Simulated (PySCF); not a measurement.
BeCl (SMILES [Be+][Cl]), charge +1, singlet, geometry from GFN2-xTB (such geometries of metal compounds can be far from the true shape); TPSS/6-31G* run with PySCF.

Starting point, a job that works:

PySCF was given this input:
```python
from pyscf import gto, scf, dft

mol = gto.Mole()
mol.atom = '''
    Be   -0.00000000   -0.00000000   -1.34550449
    Cl    0.00000000    0.00000000    0.31658929
'''
mol.basis = '6-31g*'
mol.charge = 1
mol.verbose = 4
mol.build()

mf = dft.RKS(mol)
mf.xc = 'tpss'
mf.kernel()
```

It converges to -474.63551 Eh.

Edit:
```diff
 mf = dft.RKS(mol)
-mf.xc = 'tpss'
+mf.xc = 'tpss,'
 mf.kernel()
```

Task: Predict the outcome of the edited job.

Result: A comma was put behind the name, which keeps the exchange part alone. The run ends without an error, but with the wrong result: -473.89214 Eh against -474.63551 Eh for the correct input (466.5 kcal/mol). Signs: functional in use tpss, in place of tpss.

Edit:
```diff
 mf = dft.RKS(mol)
-mf.xc = 'tpss'
+mf.xc = ',tpss'
 mf.kernel()
```

Task: What does the program do after this edit?

Result: A comma was put ahead of the name, which keeps the correlation part alone. The run ends without an error, but with the wrong result: -444.86292 Eh against -474.63551 Eh for the correct input (29.77 Eh). Signs: functional in use ,tpss in place of tpss.
